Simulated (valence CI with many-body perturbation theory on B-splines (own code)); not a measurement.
Values are calculated unless marked as measured or tabulated.
## Sensitivity of CI+MBPT for Rf97+

Level of theory: configuration interaction combined with many-body perturbation theory (CI+MBPT): five valence electrons over a frozen Dirac-Fock core [He], radial functions for each j: 6 s, 6 p, 5 d, 3 f, 1 g, with the one-electron correlation potential Σ1, the two-electron term Σ2, the three-electron term Σ3, Breit, model QED; selected CI, second order for the rest, scaled by the run's own slope (own B-spline code, finite nucleus).

No measured spectrum was set against this ion. As an estimate, large intervals hold to a few tenths of a per cent, small ones and those within an open d or f shell to about a per cent. Among the levels kept, up to 1700 cm⁻¹ of a level comes from second order outside the variational space, and about a tenth of that is noise between levels of different J, which matters for small intervals.

The reference run has the lowest level (2s^2 2p1/2^2 2p3/2) J=3/2 and an ionisation energy of 34613.6 eV. Its largest variational space holds 10000 state functions.

Levels are named by their leading jj configuration (3d3/2^4 stands for four electrons in 3d with j = 3/2), which in mixed levels can hold well under half, so a name can repeat and another be missing. Letters in brackets count levels of one name in rising energy.

Changed runs:
A. lowest core n in screening and Σ2 1 → 1
B. size limit of the variational space 10000 → 1500; highest l in the core sums 6 → 7
C. factor on the speed of light 1 → 100; QED terms on → off
D. Davidson iteration limit 60 → 2 (bad on purpose)

Excitation energies of the reference run in eV, and shifts in cm⁻¹:

| Level | Reference | A | B | D |
| --- | --- | --- | --- | --- |
| (2s^2 2p1/2 2p3/2^2) J=3/2 | 7400 | 0 | -78 | 0 |
| (2s^2 2p1/2 2p3/2^2) J=5/2 | 7416 | 0 | -19 | 0 |
| (2s^2 2p1/2 2p3/2^2) J=1/2 | 7515 | 0 | -7.7 | 0 |
| (2s 2p1/2^2 2p3/2^2) J=5/2 | 8003 | 0 | -60 | 0 |
| (2s 2p1/2^2 2p3/2^2) J=1/2 | 8181 | 0 | -73 | +0.1 |
| (2s 2p1/2^2 2p3/2^2) J=3/2 | 8184 | 0 | -157 | +0.1 |
| (2s^2 2p3/2^3) J=3/2 | 14956 | 0 | +11 | +0.1 |
| (2s 2p1/2 2p3/2^3) J=3/2 [a] | 15466 | 0 | -17 | +0.1 |
| (2s 2p1/2 2p3/2^3) J=5/2 | 15506 | 0 | -47 | +0.1 |
| (2s 2p1/2 2p3/2^3) J=3/2 [b] | 15637 | 0 | -52 | +0.2 |
| (2s 2p1/2 2p3/2^3) J=1/2 | 15637 | 0 | -50 | +0.1 |
| (2p1/2^2 2p3/2^3) J=3/2 | 16304 | 0 | -51 | +4.7 |
| Ionisation energy (eV) | 34613.6 | 0 | +0.011 | 0 |

No effect on these energies: A.

Run C ends with another lowest level, (2s^2 2p1/2 2p3/2^2) J=3/2, and an ionisation energy of 33744.9 eV.

Run D: The Davidson iterations stopped at their limit.

Run times: 5 timed runs behind this (1 unconverged or failed) lasted 3.2 to 21 s of wall time each (median 7.1 s), on one thread of Arm Neoverse V2. The hosts were shared, so the times are rough.
